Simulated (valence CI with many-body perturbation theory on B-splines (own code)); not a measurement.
**E1 transitions of Rn3+**

Level of theory: valence CI with perturbative core correlation (CI+MBPT): five valence electrons over a frozen Dirac-Fock core [Xe] 4f14 5d10, a basis of 9 s, 9 p, 8 d, 6 f, 3 g, 1 h functions for each j, with the one-electron correlation potential Σ1 (screened to all orders), the two-electron term Σ2, the three-electron term Σ3, Breit, model QED; selected single and double excitations, second order for the rest, scaled by the run's own slope (own B-spline code, finite nucleus).

No measured levels were compared; by estimate levels hold to about 250 cm⁻¹ or 0.2 % of their energy and the worst to 1 %, as in measured heavy ions of charge 2 to 7; those with d or f electrons hold less well. Core correlation moves these levels by up to 12000 cm⁻¹, and in measured spectra 5 to 20 % of such shifts remained as error; rates that hang on mixing are uncertain with them. Among the levels kept, up to 850 cm⁻¹ of a level comes from second order outside the variational space, and about a tenth of that is noise between levels of different J, which matters for small intervals.

Lines 1 to 50 of 215 in falling wavelength, among levels below 199412 cm⁻¹, chosen from the strongest by gf and those to the six lowest levels. Wavelengths and rates use the calculated energies, so an error of 300 cm⁻¹ moves a line at 704.2 nm by 2.1 % and its rate by three times that or more. Electric multipoles are in the length gauge, E1 and E2 with the static RPA response of the core. Weak lines are less certain than strong ones. Lines between different terms over intervals too small for the method are left out, as are lines whose strength nearly cancels. The highest levels of a list are the least certain.

Levels are named by their leading jj configuration (3d3/2^4 stands for four electrons in 3d with j = 3/2), which in mixed levels can hold well under half, so a name can repeat and another be missing. Letters in brackets count levels of one name in rising energy.

```csv
λ vac (nm),Upper,Lower,A (s⁻¹),S (a.u.) with core polarisation,S without
704.2,(5f7/2 6s^2 6p1/2 6p3/2) J=7/2 [b],(6s 6p1/2 6p3/2^3) J=5/2,9.36e+05,1.29e+00,1.33e+00
631.9,(6s^2 6p1/2 6p3/2 7p1/2) J=5/2,(6s^2 6p1/2 6p3/2 6d5/2) J=3/2 [b],2.17e+06,1.62e+00,1.67e+00
538.4,(6s^2 6p1/2 6p3/2 7p1/2) J=3/2 [a],(6s^2 6p1/2 6p3/2 6d5/2) J=5/2 [b],3.58e+06,1.10e+00,1.12e+00
534.6,(5f7/2 6s^2 6p1/2 6p3/2) J=5/2,(6s 6p1/2 6p3/2^3) J=3/2 [a],2.98e+06,1.35e+00,1.41e+00
451.7,(6s^2 6p1/2 6p3/2 7p1/2) J=5/2,(6s 6p1/2 6p3/2^3) J=3/2 [a],8.51e+06,2.32e+00,2.42e+00
440.5,(6s^2 6p1/2 6p3/2 7p1/2) J=5/2,(6s^2 6p1/2 6p3/2 6d5/2) J=5/2 [b],3.01e+06,7.63e-01,7.68e-01
424.4,(5f7/2 6s^2 6p1/2 6p3/2) J=7/2 [a],(6s^2 6p1/2 6p3/2 6d3/2) J=5/2 [b],9.99e+06,3.02e+00,3.19e+00
419.8,(6s^2 6p1/2 6p3/2 7p1/2) J=5/2,(6s^2 6p1/2 6p3/2 6d5/2) J=7/2 [b],7.60e+06,1.67e+00,1.69e+00
410.8,(6s^2 6p1/2 6p3/2 7p1/2) J=3/2 [c],(6s^2 6p1/2 6p3/2 6d5/2) J=1/2,1.22e+07,1.67e+00,1.73e+00
405.2,(5f7/2 6s^2 6p1/2 6p3/2) J=7/2 [b],(6s^2 6p1/2 6p3/2 6d5/2) J=7/2 [b],5.95e+06,1.56e+00,1.67e+00
400.6,(5f7/2 6s^2 6p1/2 6p3/2) J=7/2 [a],(6s^2 6p1/2 6p3/2 7s) J=5/2,5.14e+06,1.30e+00,1.41e+00
390.3,(5f5/2 6s^2 6p1/2 6p3/2) J=5/2 [b],(6s^2 6p1/2 6p3/2 6d3/2) J=3/2 [b],1.52e+07,2.67e+00,2.84e+00
377.4,(6s^2 6p1/2 6p3/2 7p1/2) J=3/2 [a],(6s^2 6p1/2 6p3/2 7s) J=5/2,2.19e+07,2.33e+00,2.39e+00
375.4,(6s^2 6p1/2 6p3/2 7p1/2) J=3/2 [b],(6s^2 6p1/2 6p3/2 6d3/2) J=3/2 [b],5.71e+07,5.96e+00,6.12e+00
373.9,(6s^2 6p1/2 6p3/2 7p1/2) J=3/2 [c],(6s^2 6p1/2 6p3/2 6d5/2) J=5/2 [b],6.63e+06,6.84e-01,6.90e-01
370.6,(5f7/2 6s^2 6p1/2^2) J=7/2,(6s^2 6p1/2^2 6d5/2) J=5/2 [b],3.14e+07,6.32e+00,6.76e+00
360.4,(6s^2 6p1/2 6p3/2 7p1/2) J=3/2 [c],(6s^2 6p1/2 6p3/2 6d3/2) J=1/2 [b],2.72e+07,2.51e+00,2.59e+00
348.4,(5f5/2 6s^2 6p1/2 6p3/2) J=5/2 [a],(6s^2 6p1/2 6p3/2 6d5/2) J=5/2 [a],6.30e+06,7.89e-01,8.51e-01
342.4,(5f5/2 6s^2 6p1/2 6p3/2) J=7/2,(6s^2 6p1/2 6p3/2 6d3/2) J=7/2,3.68e+06,5.84e-01,6.29e-01
342.2,(6s^2 6p1/2 6p3/2 7p1/2) J=5/2,(6s^2 6p1/2 6p3/2 6d3/2) J=5/2 [b],5.71e+06,6.77e-01,7.26e-01
341.2,(6s^2 6p1/2 6p3/2 7p1/2) J=1/2,(6s^2 6p1/2 6p3/2 7s) J=1/2,2.47e+07,9.67e-01,9.98e-01
339.2,(6s^2 6p1/2 6p3/2 7p1/2) J=1/2,(6s^2 6p1/2 6p3/2 7s) J=3/2 [a],1.28e+08,4.93e+00,5.14e+00
337.6,(6s^2 6p1/2^2 7p1/2) J=1/2,(6s^2 6p1/2^2 7s) J=1/2,2.08e+08,7.89e+00,8.21e+00
332.4,(5f7/2 6s^2 6p1/2 6p3/2) J=7/2 [b],(6s^2 6p1/2 6p3/2 6d3/2) J=5/2 [b],1.41e+07,2.05e+00,2.23e+00
327.6,(5f5/2 6s^2 6p1/2 6p3/2) J=3/2,(6s^2 6p1/2 6p3/2 7s) J=3/2 [a],8.95e+06,6.22e-01,6.40e-01
326.9,(5f5/2 6s^2 6p1/2 6p3/2) J=5/2 [b],(6s^2 6p1/2 6p3/2 6d3/2) J=5/2 [b],2.16e+07,2.24e+00,2.39e+00
326.5,(6s^2 6p1/2 6p3/2 7p1/2) J=5/2,(6s^2 6p1/2 6p3/2 7s) J=5/2,1.30e+08,1.34e+01,1.38e+01
324.8,(5f5/2 6s^2 6p1/2 6p3/2) J=9/2,(6s^2 6p1/2 6p3/2 6d5/2) J=9/2,1.72e+07,2.90e+00,3.14e+00
321.6,(6s^2 6p1/2 6p3/2 7p1/2) J=3/2 [a],(6s^2 6p1/2 6p3/2 7s) J=1/2,8.69e+07,5.71e+00,5.94e+00
321.6,(6s^2 6p1/2 6p3/2 7p1/2) J=5/2,(6s^2 6p1/2 6p3/2 7s) J=3/2 [b],7.14e+07,7.04e+00,7.32e+00
320.3,(5f7/2 6s^2 6p1/2 6p3/2) J=7/2 [a],(6s^2 6p1/2 6p3/2 6d5/2) J=5/2 [a],3.95e+07,5.12e+00,5.57e+00
319.8,(6s^2 6p1/2 6p3/2 7p1/2) J=3/2 [a],(6s^2 6p1/2 6p3/2 7s) J=3/2 [a],1.11e+08,7.15e+00,7.44e+00
317.6,(5f5/2 6s^2 6p1/2 6p3/2) J=7/2,(6s^2 6p1/2 6p3/2 6d5/2) J=7/2 [a],9.75e+06,1.23e+00,1.34e+00
316.4,(6s^2 6p1/2 6p3/2 7p1/2) J=3/2 [b],(6s^2 6p1/2 6p3/2 6d3/2) J=5/2 [b],5.18e+07,3.24e+00,3.25e+00
306.2,(5f7/2 6s^2 6p1/2 6p3/2) J=7/2 [a],(6s^2 6p1/2 6p3/2 6d3/2) J=7/2,7.32e+06,8.30e-01,9.15e-01
300.6,(6s^2 6p1/2 6p3/2 7p1/2) J=3/2 [c],(6s^2 6p1/2 6p3/2 6d3/2) J=5/2 [b],1.37e+08,7.34e+00,7.60e+00
298.7,(6s^2 6p1/2 6p3/2 7p1/2) J=3/2 [b],(6s^2 6p1/2 6p3/2 7s) J=3/2 [b],3.59e+07,1.89e+00,1.93e+00
296.8,(5f7/2 6s^2 6p1/2 6p3/2) J=9/2,(6s^2 6p1/2 6p3/2 6d5/2) J=7/2 [a],1.37e+08,1.76e+01,1.93e+01
292.6,(5f7/2 6s^2 6p1/2 6p3/2) J=11/2,(6s^2 6p1/2 6p3/2 6d5/2) J=9/2,1.52e+08,2.26e+01,2.48e+01
291.3,(5f5/2 6s^2 6p1/2 6p3/2) J=7/2,(6s^2 6p1/2 6p3/2 6d3/2) J=5/2 [a],1.13e+08,1.10e+01,1.22e+01
290.9,(6s^2 6p1/2^2 7p3/2) J=3/2,(6s^2 6p1/2^2 6d5/2) J=5/2 [b],1.22e+08,5.93e+00,5.91e+00
290.7,(5f5/2 6s^2 6p1/2 6p3/2) J=9/2,(6s^2 6p1/2 6p3/2 6d3/2) J=7/2,1.12e+08,1.36e+01,1.50e+01
290.3,(5f5/2 6s^2 6p1/2 6p3/2) J=5/2 [a],(6s^2 6p1/2 6p3/2 6d3/2) J=3/2 [a],6.34e+07,4.59e+00,5.07e+00
288.5,(6s^2 6p1/2 6p3/2 7p1/2) J=3/2 [c],(6s^2 6p1/2 6p3/2 7s) J=5/2,1.62e+07,7.66e-01,8.20e-01
286.2,(5f7/2 6s^2 6p1/2 6p3/2) J=7/2 [a],(6s^2 6p1/2 6p3/2 6d5/2) J=7/2 [a],1.05e+07,9.70e-01,1.06e+00
284.6,(6s^2 6p1/2 6p3/2 7p1/2) J=3/2 [c],(6s^2 6p1/2 6p3/2 7s) J=3/2 [b],2.94e+07,1.34e+00,1.42e+00
283.6,(5f5/2 6s^2 6p1/2 6p3/2) J=5/2 [a],(6s^2 6p1/2 6p3/2 6d3/2) J=5/2 [a],1.42e+07,9.62e-01,1.05e+00
282.5,(6s^2 6p1/2 6p3/2 7p1/2) J=5/2,(6s^2 6p1/2 6p3/2 7s) J=3/2 [a],1.15e+07,7.69e-01,8.02e-01
274.9,(5f5/2 6s^2 6p1/2 6p3/2) J=3/2,(6s^2 6p1/2 6p3/2 6d5/2) J=3/2 [a],3.23e+07,1.33e+00,1.43e+00
272.3,(6s^2 6p1/2 6p3/2 7p1/2) J=1/2,(6s^2 6p1/2 6p3/2 6d3/2) J=3/2 [a],1.56e+08,3.10e+00,3.12e+00
```

Cost: the run behind this took 15 min of wall time on one thread of Intel Xeon at 2.3 GHz. The host was shared, so the time is rough.
